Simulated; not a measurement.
Species: Bk73+. Configuration: [Ar] 3d6. Method: non-relativistic Kohn-Sham, LB94 model potential, spin-polarised, spherical densities, point nucleus; open shells are filled with parallel spins first (spin-orbit coupling, left out, can overturn this in heavy ions); relativity is left out, which matters for an element this heavy; computed with a radial shooting solver on a logarithmic mesh with Libxc functionals.

Normalised radial functions P(r) = r R(r), r in bohr:

r,3s up,3p up,3d down
0.001717,0.4686,0.0256,0.0003
0.001905,0.5100,0.0313,0.0004
0.002131,0.5574,0.0387,0.0005
0.002384,0.6073,0.0478,0.0007
0.002645,0.6557,0.0581,0.0010
0.002958,0.7096,0.0716,0.0014
0.003309,0.7645,0.0881,0.0019
0.003672,0.8157,0.1065,0.0026
0.004107,0.8699,0.1305,0.0036
0.004557,0.9181,0.1571,0.0049
0.005097,0.9658,0.1914,0.0067
0.005701,1.0071,0.2324,0.0092
0.006326,1.0372,0.2774,0.0123
0.007075,1.0578,0.3344,0.0168
0.007851,1.0629,0.3960,0.0223
0.008781,1.0497,0.4729,0.0304
0.009822,1.0128,0.5614,0.0411
0.0109,0.9536,0.6546,0.0543
0.01219,0.8590,0.7668,0.0729
0.01363,0.7290,0.8908,0.0975
0.01513,0.5740,1.0151,0.1271
0.01692,0.3693,1.1563,0.1681
0.01878,0.1450,1.2905,0.2168
0.021,-0.1296,1.4325,0.2830
0.02349,-0.4306,1.5638,0.3667
0.02607,-0.7229,1.6667,0.4627
0.02916,-1.0352,1.7450,0.5888
0.03261,-1.3231,1.7750,0.7414
0.03618,-1.5452,1.7456,0.9086
0.04047,-1.7077,1.6374,1.1168
0.04491,-1.7618,1.4538,1.3352
0.05023,-1.6902,1.1575,1.5935
0.05618,-1.4648,0.7566,1.8682
0.06234,-1.1116,0.2969,2.1277
0.06973,-0.5855,-0.2737,2.3965
0.07737,0.0126,-0.8459,2.6194
0.08654,0.7268,-1.4655,2.8099
0.0968,1.4472,-2.0361,2.9276
0.1074,2.0535,-2.4729,2.9552
0.1201,2.5667,-2.7958,2.8854
0.1344,2.8756,-2.9312,2.7094
0.1491,2.9503,-2.8784,2.4584
0.1668,2.8050,-2.6437,2.1136
0.1851,2.4945,-2.2962,1.7510
0.207,2.0358,-1.8396,1.3497
0.2315,1.5286,-1.3638,0.9732
0.2569,1.0819,-0.9581,0.6719
0.2873,0.6798,-0.5996,0.4159
0.3214,0.3847,-0.3393,0.2346
0.3566,0.2046,-0.1810,0.1255
0.3989,0.0918,-0.0817,0.0572
0.4426,0.0385,-0.0346,0.0246
0.495,0.0130,-0.0118,0.0086

3s up: eigenvalue -9919.9 eV, 2 radial nodes at r = 0.0200, 0.0772 bohr, <r> = 0.155 bohr, 90 % of the charge inside 0.224 bohr. 3p up: eigenvalue -9670.6 eV, 1 radial node at r = 0.0662 bohr, <r> = 0.146 bohr, 90 % of the charge inside 0.215 bohr. 3d down: eigenvalue -9208.9 eV, 0 radial nodes, <r> = 0.125 bohr, 90 % of the charge inside 0.191 bohr.

Timing: the run behind this took 0.14 s of wall time on one thread (processor not recorded).
